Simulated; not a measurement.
Species: Cm43+. Configuration: [Kr] 4d10 4f6.75 5p0.25 (fractional occupations, a model configuration). Calculated with a radial shooting solver on a logarithmic mesh with Libxc functionals: Dirac Kohn-Sham, BLYP, spin-unpolarised, spherical densities, finite nucleus; open shells fill j = l - 1/2 first; Fermi nuclear charge, rms radius 5.8153 fm.

Spin-orbit splittings of the eigenvalues, e(l+1/2) - e(l-1/2), with zeta = 2 splitting/(2l+1) and mean radii in bohr:

shell  occ.  splitting (eV)  zeta (eV)  <r> j=l-1/2  <r> j=l+1/2
2p        6            4743       3162      0.04253      0.05331
3p        6            1115      743.2       0.1287       0.1477
3d       10           221.2      88.47       0.1270       0.1325
4p        6           327.7      218.5       0.2847       0.3167
4d       10           62.74      25.10       0.3069       0.3157
4f     6.75           18.57      5.307       0.2902       0.2941
5p     0.25           123.6      82.41       0.5280       0.5723
5d        0           24.17      9.668       0.5790       0.5906
5f        0           7.195      2.056       0.5909       0.5955
6p        0           61.01      40.67       0.8434       0.8938

The run behind this needed 0.13 s (wall time) on one thread (processor not recorded).
